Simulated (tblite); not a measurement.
Compound: C5H8O3S.
Atom-mapped SMILES: `[CH2:1]=[CH:2][C@H:3]1[CH2:4][CH2:5][O:6][S:7]1(=[O:8])=[O:9]` (hydrogens: H10, H11 on C1; H12 on C2; H13 on C3; H14, H15 on C4; H16, H17 on C5)

Structure used (GFN2-xTB), in Å, numbered top down from 1:
```xyz
17
C5H8O3S angstrom
C      2.639    0.571   -0.199
C      1.588    0.146    0.481
C      0.242   -0.033   -0.105
C     -0.518   -1.280    0.312
C     -1.971   -0.835    0.523
O     -1.928    0.356    1.272
S     -0.845    1.324    0.542
O     -1.465    1.967   -0.575
O     -0.230    2.139    1.533
H      3.594    0.725    0.271
H      2.584    0.779   -1.255
H      1.658   -0.046    1.542
H      0.235    0.124   -1.182
H     -0.453   -2.072   -0.433
H     -0.124   -1.652    1.260
H     -2.552   -1.561    1.094
H     -2.460   -0.640   -0.440
```

Computed values, GFN2-xTB/tblite, gas phase, harmonic and unscaled. Against measured fundamentals such values can be off by several per cent, at times by over 20. One conformer, not necessarily the lowest.

Harmonic wavenumbers (cm⁻¹): 38.9, 62.2, 161.8, 204.7, 242.2, 332.0, 345.5, 396.3, 420.5, 451.5, 533.5, 556.5, 608.6, 677.1, 727.8, 891.1, 898.0, 917.8, 973.3, 1001.2, 1009.5, 1059.0, 1087.4, 1120.3, 1143.6, 1159.4, 1182.6, 1190.0, 1247.3, 1286.4, 1292.6, 1305.8, 1315.1, 1408.4, 1454.1, 1463.9, 1700.5, 2909.4, 2981.9, 2987.5, 3000.0, 3006.8, 3076.9, 3107.8, 3144.6.

A = 2112, B = 1408, C = 1056 MHz; mass 148.019 u (most abundant isotopes); point group C1, symmetry number 1.

Problem. What is the zero-point energy?

Solution. ½Σν̃ = 28041 cm⁻¹ = 80.17 kcal/mol.

Problem. What is S at 298.15 K and 1 bar for an ideal gas of classical rigid rotors and harmonic oscillators?

Solution. Translation 40.91, rotation 29.02, vibration 24.64: S = 94.6 cal/(mol K).

Problem. And Cp and H(298.15 K) − H(0)?

Solution. Cp = 35.32 cal/(mol K), of which vibrations give 27.38 (their classical limit is 45 R = 89.4); H(298.15 K) − H(0) = 6.28 kcal/mol without the zero-point energy, 3.91 from vibrations.

Problem. What must be added to the electronic energy to get the Gibbs energy at 298.15 K and 1 bar?

Solution. ZPE + [H(298.15 K) − H(0)] − T·S = 80.17 + 6.28 − 28.20 = 58.25 kcal/mol.

Problem. Blend soft modes into free rotors: weight 1/[1 + (100 cm⁻¹/ν̃)⁴] for the oscillator and the rest for a rotor with moment μB/(μ + B), μ = h/(8π²ν), B = 10⁻⁴⁴ kg m². What vibrational entropy results?

Solution. 22.23 cal/(mol K) in place of 24.64, which changes −T·S at 298.15 K by +0.72 kcal/mol.

Problem. Which modes carry the vibrational entropy at 298.15 K?

Solution. 38.9 cm⁻¹: 5.31; 62.2 cm⁻¹: 4.39; 161.8 cm⁻¹: 2.53; 204.7 cm⁻¹: 2.09; 242.2 cm⁻¹: 1.79; 332.0 cm⁻¹: 1.25 cal/(mol K); the other 39 give 7.28 together.

Hindered rotation and anharmonicity are outside this model. Other conformers, if any are populated, would add a mixing term that is left out. The structure is chiral; the term R ln 2 for an equal mix with its mirror image is left out.

Hardware: an Arm Neoverse N1 with one thread, no GPU, on a shared host. Cost: 0.99 s of wall time. The figure is for the frequency step alone.
